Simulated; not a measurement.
Consider the formal exchange of groups at a B–Al bond: `[BH2][Al]([CH3])[CH2]C` + `[CH3][SnH2][Cl]` → `B[CH2][SnH2][Cl]` + `C[CH2][AlH][CH3]`.

Calculated with an electronic-structure code (gas phase, PBE0-D4/def2-TZVP geometries, no zero-point term in ΔE). CBS: MP2 limit from def2 TZ/QZ plus the TZ coupled-cluster correction, frozen cores. DFT in def2-TZVPP. def2 core potentials past Kr. For Sn outer-core shells are correlated without core-valence functions, which leaves a few kJ/mol of doubt a bond. One conformer a species, not always the lowest.

`[BH2][Al]([CH3])[CH2]C`:

Z-matrix (Å, degrees):
```
C
Al 1 1.965
H 1 1.097 2 110.0
H 1 1.094 2 112.5 3 119.4
H 1 1.094 2 112.5 3 -118.3
C 2 1.971 1 118.8 3 -103.6
B 2 2.127 1 120.6 3 75.6
C 6 1.527 2 117.3 1 177.6
H 6 1.099 2 107.1 1 53.1
H 6 1.099 2 107.0 1 -58.0
H 7 1.202 2 123.4 1 91.2
H 7 1.202 2 123.3 1 -88.9
H 8 1.094 6 111.6 2 59.5
H 8 1.095 6 112.5 2 179.9
H 8 1.094 6 111.7 2 -59.8
```

`[CH3][SnH2][Cl]`:

```xyz
8

C     0.662    0.390    0.899
Sn   -0.674   -0.362   -0.575
Cl    0.425   -0.083   -2.625
H     0.878    1.436    0.688
H     0.213    0.305    1.890
H     1.588   -0.183    0.871
H    -0.972   -2.035   -0.440
H    -2.120    0.533   -0.707
```

`B[CH2][SnH2][Cl]`:

```xyz
10

B    -0.777    1.285    0.484
C     0.572    0.605    0.639
Sn    0.236   -1.014   -0.786
Cl   -0.160   -2.897    0.532
H    -1.723    0.907    1.114
H    -0.934    2.136   -0.347
H     0.774    0.045    1.554
H     1.462    1.106    0.258
H     1.671   -1.317   -1.649
H    -1.122   -0.856   -1.799
```

`C[CH2][AlH][CH3]`:

Cartesian coordinates in Å:
```
C -0.337 1.485 0.945
C -1.181 0.683 -0.045
Al -0.349 -0.908 -0.835
C 1.474 -1.466 -0.401
H -0.036 0.878 1.803
H 0.583 1.855 0.485
H -0.872 2.355 1.339
H -2.120 0.362 0.428
H -1.510 1.326 -0.873
H -1.196 -1.775 -1.872
H 1.966 -0.816 0.326
H 2.096 -1.492 -1.302
H 1.482 -2.486 0.001
```

| level | ΔE (kJ/mol) |
| --- | --- |
| ωB97X-V | -58.8 |
| ωB97M-V | -65.7 |
| CCSD(T)/def2-TZVPP | -60.9 |
| SCS-MP2/def2-QZVPP | -65.6 |

(1) What does CCSD(T)/CBS give? (Estimate.)

Largest T1 diagnostic among the species: 0.012.

Results:

(1) The program gave: -62.3 kJ/mol. The listed levels differ from it by 3.5, -3.4, 1.4, -3.3 kJ/mol.

In def2-TZVPP, CCSD(T) changes the Hartree–Fock value by −8.7 kJ/mol (the triples alone add −2.7 kJ/mol) and MP2 changes it by −18.1 kJ/mol. The D4 term adds −3.9 kJ/mol with B3LYP and −1.8 kJ/mol with PBE0; it sums over pairs of atoms, weighted by their polarisabilities, and B3LYP, whose exchange is more repulsive, gets the larger term.

B3LYP here is the variant with VWN-RPA as its local correlation; programs differ in this.

CCSD(T)/CBS has its own doubt, a few kJ/mol and more with outer-core shells, so smaller differences from it don't rank the levels.

Wall times of runs on species here (8 to 15 atoms): PBE0-D4/def2-TZVPP single point (4 runs), 2 to 3.7 s each; B97M-V/def2-TZVPP single point (2 runs), 5.5 s each; wB97M-V/def2-TZVPP single point (4 runs), 7.5 to 16 s each; MP2/def2-QZVPP single point (4 runs), 12 to 34 s each; PBE0-D4/def2-TZVP vibrational analysis (2 runs), 74 s to 2 min each; CCSD(T)/def2-TZVPP single point (4 runs), 31 s to 16 min each. They ran on 2 to 4 threads of Arm Neoverse V1 or Intel Xeon at 2.8 GHz (where recorded). Some hosts were shared, and the program was a development build.
